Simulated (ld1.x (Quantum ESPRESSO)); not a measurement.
Transferability test, PAW potential for Ta (Z = 73)

Ta (Z = 73), PAW, made with ld1.x (Quantum ESPRESSO) 7.5 (Wu–Cohen, scalar-relativistic). Core [Xe] 4f14, reference 5d3 6s2 6p0. Waves: 6s (bound): rcut 1.95, rcutus 2.60 bohr; 6s channel at 2.3 Ry: rcut 1.95, rcutus 2.60 bohr; 6p (bound, empty): rcut 3.05, rcutus 3.40 bohr; 6p channel at 1 Ry: rcut 3.05, rcutus 3.40 bohr; 5d (bound): rcut 1.95, rcutus 2.55 bohr; 5d channel at 0.3 Ry: rcut 1.95, rcutus 2.55 bohr. Local part: all-electron potential smoothed inside 3.15 bohr (lloc = -1). Core correction: Bessel-smoothed model core, default radius (core density twice the valence density). Augmentation charge: BESSEL, radius 1.60 bohr.

Energies are relative to the spin-unpolarised reference configuration 5d3 6s2 6p0; without spin polarisation the order of configurations can differ from experiment.

| valence configuration | charge | ΔE all-electron (eV) | error AE − PS (meV) |
| --- | --- | --- | --- |
| 5d3 6s1 6p0 | +1 | 8.521 | -4.6 |
| 5d3 6s0 6p0 | +2 | 23.485 | -24 |
| 5d2 6s0 6p0 | +3 | 47.093 | -248 |
| 5d3 6s1.5 6p0 | +0.5 | 3.486 | -1.7 |
| 5d3 6s0 6p1 | +1 | 13.688 | -11 |
| 5d4 6s1 6p0 | 0 | 2.109 | -24 |
| 5d1 6s0 6p0 | +4 | 82.138 | -1027 |

Timing: the run behind this took 2.8 s of wall time on one thread (processor not recorded).
